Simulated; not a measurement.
CH₄BFOSi, SMILES `F[SiH]1BCO1`. Charge 0, multiplicity 1. Geometry: relaxed with PBE0-D4/def2-TZVP.

```xyz
9

F     1.663    1.703    0.786
Si    0.229    0.999    0.750
B    -0.405    0.266   -1.016
C    -0.108   -1.089   -0.276
O     0.321   -0.634    1.042
H    -0.583    1.724    1.759
H    -0.819    0.466   -2.112
H    -0.982   -1.748   -0.185
H     0.685   -1.687   -0.748
```

Question: What is the dipole moment at PBE/def2-TZVPP? (An estimate is asked.)

Answer: Computed: 2.22 D, with components (-1.47, -0.67, -1.52) D in this frame, pointing from negative to positive charge.

Question: And with r2SCAN, B3LYP, ωB97M-V? (Estimate.)

Answer: Computed: r2SCAN 2.29 D, B3LYP 2.41 D, ωB97M-V 2.39 D.

Question: Give the Mulliken charges with PBE, ωB97M-V, r2SCAN in def2-TZVPP. (Estimate.)

Answer: Computed: 
```
atom    PBE  ωB97M-V  r2SCAN
  F1  -0.27    -0.31   -0.32
 Si2   0.53     0.58    0.66
  B3  -0.11    -0.19   -0.10
  C4   0.03     0.00    0.11
  O5  -0.32    -0.38   -0.41
  H6  -0.09    -0.06   -0.11
  H7   0.05     0.12    0.04
  H8   0.09     0.11    0.06
  H9   0.09     0.11    0.06
```

B3LYP here is the variant with VWN-RPA as its local correlation; programs differ in this.

Wall-clock times of runs on this molecule (9 atoms): PBE0-D4/def2-TZVPP single point, 2.6 s; B97M-V/def2-TZVPP single point, 7 s; wB97M-V/def2-TZVPP single point, 7.5 s; PBE0-D4/def2-TZVP relaxation, 25 s; PBE0-D4/def2-TZVP vibrational analysis, 1.7 min. They ran on 2 threads of Intel Xeon 6975P-C. The hosts were shared with other jobs. The program was a development build.
